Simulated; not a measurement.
The numbers below are computed, except where a source is named.
Species: Pd4+. Configuration: [Kr] 4d6.

Code: a radial shooting solver on a logarithmic mesh with Libxc functionals. Model: scalar-relativistic Kohn-Sham, r2SCAN, spin-polarised, spherical densities, finite nucleus; open shells are filled with parallel spins first (spin-orbit coupling, left out, can overturn this in heavy ions); meta-GGA in the generalised Kohn-Sham scheme; Fermi nuclear charge, rms radius 4.5318 fm.

Energy parts (hartree):
part                        energy
total                  -5042.47949
kinetic                 5230.68714
electron-nucleus      -12094.20726
Hartree                 1963.64516
exchange-correlation    -142.60455

Orbitals (lengths in bohr, moments of r in powers of bohr; r(max) is where P^2 peaks):
\begin{tabular}{lrrr}
orbital & occ. & eigenvalue (hartree) & r(max) \\ \hline
1s up & 1 & -892.0483 & 0.02066 \\
1s down & 1 & -892.0491 & 0.02066 \\
2s up & 1 & -132.6537 & 0.1167 \\
2s down & 1 & -132.6090 & 0.1167 \\
2p up & 3 & -119.0521 & 0.09343 \\
2p down & 3 & -119.0192 & 0.09342 \\
3s up & 1 & -25.92249 & 0.3411 \\
3s down & 1 & -25.91141 & 0.3413 \\
3p up & 3 & -21.41824 & 0.3345 \\
3p down & 3 & -21.40222 & 0.3347 \\
3d up & 5 & -14.28983 & 0.2827 \\
3d down & 5 & -14.25578 & 0.2831 \\
4s up & 1 & -5.42270 & 0.8507 \\
4s down & 1 & -5.25765 & 0.8464 \\
4p up & 3 & -4.10926 & 0.9048 \\
4p down & 3 & -3.93638 & 0.9006 \\
4d up & 5 & -2.18037 & 1.040 \\
4d down & 1 & -2.00543 & 1.038 \\
5s up & 0 & -1.52784 & 2.038 \\
5s down & 0 & -1.43708 & 2.109 \\
5p up & 0 & -1.19803 & 2.331 \\
5p down & 0 & -1.13616 & 2.412 \\
\end{tabular}

The highest occupied level is 4d down at -54.570 eV. The electron density at the nucleus is 1.359e+05 e/bohr^3 (large components only). The density falls to 0.001 e/bohr^3 at r = 2.91 bohr. Summed over all electrons, <r^2> = 22.79 bohr^2, which gives a Langevin (diamagnetic) susceptibility term of -18 x 10^-6 cm^3/mol. Spin moment in Bohr magnetons: 4.

Time and hardware: the calculation behind this needed 0.17 s of wall time on one thread (processor not recorded).
